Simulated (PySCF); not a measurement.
C9H14P (charge +1).
SMILES with atom numbers: `[CH:1]#[C:2][P@@+:3]([CH:4]=[CH2:5])([CH2:6][CH3:7])[CH:8]1[CH2:9][CH2:10]1`

Structure used (GFN2-xTB), in Å, numbered top down from 1:
```xyz
24
C9H14P angstrom
C      2.6013    1.7874   -0.1536
C      1.6591    1.0600    0.0199
P      0.2835    0.0090    0.2555
C      0.8594   -1.6869    0.4040
C      2.1144   -2.0461    0.1769
C     -0.5693    0.4911    1.7933
C     -1.0960    1.9208    1.7194
C     -0.8047    0.2147   -1.1659
C     -0.6599   -0.7265   -2.3331
C     -1.8415   -0.8458   -1.4351
H      3.4276    2.4254   -0.3004
H      0.1030   -2.4005    0.7085
H      2.4323   -3.0707    0.2827
H      2.8693   -1.3343   -0.1183
H     -1.3879   -0.2187    1.9508
H      0.1443    0.3784    2.6152
H     -0.2906    2.6235    1.5132
H     -1.5464    2.1922    2.6707
H     -1.8558    2.0224    0.9478
H     -1.0535    1.2507   -1.3673
H     -0.7972   -0.3148   -3.3207
H      0.1007   -1.4930   -2.2852
H     -1.8996   -1.6987   -0.7741
H     -2.8043   -0.5197   -1.7967
```

Definitions: NICS(0) = −σiso at the ring centroid; NICS(1) = −σiso and NICS(1)zz = −σzz at ±1 Å along the ring normal z. Level: GIAO PBE0/pcSseg-1 (PySCF, non-relativistic, gas phase) on the GFN2-xTB geometry, one conformer.

Ring bond lengths (Å), with Mayer bond orders in brackets: C8–C9 1.506 (0.92), C9–C10 1.489 (0.97), C10–C8 1.507 (0.91).

Q: Give the NICS values of each ring in ppm.

A: 
```csv
ring,type,NICS(0),"NICS(1), two faces","NICS(1)zz, two faces",rms pucker (Å),"centre to ring atoms, mean (Å)"
C8–C9–C10,3-membered carbocycle; formal bonds all single,-44.9,-8.2 / -10.0,-23.6 / -24.5,0.00,0.87
```

Q: What do they say, and how far can they be read as aromaticity?

A: 
- C8–C9–C10: mean NICS(1)zz -24.0 ppm, shielded. C8, C9, C10 have four or more neighbours, and the NICS criterion for π rings isn't applied. NICS(0) lies 36 ppm below the mean NICS(1).

Q: List the ring angles and the Hirshfeld charges of the ring atoms.

A: 
- C8–C9–C10: C8 59.2° (-0.070 e), C9 60.4° (-0.060 e), C10 60.4° (-0.061 e); sum 180.0° against 180° for a flat convex ring.

Time and hardware: the PBE0/pcSseg-1 NMR shielding run behind this (24 atoms in its input) took 50 s on one thread of Arm Neoverse V2, with a peak memory of 1.1 GiB. The host was shared with other jobs.
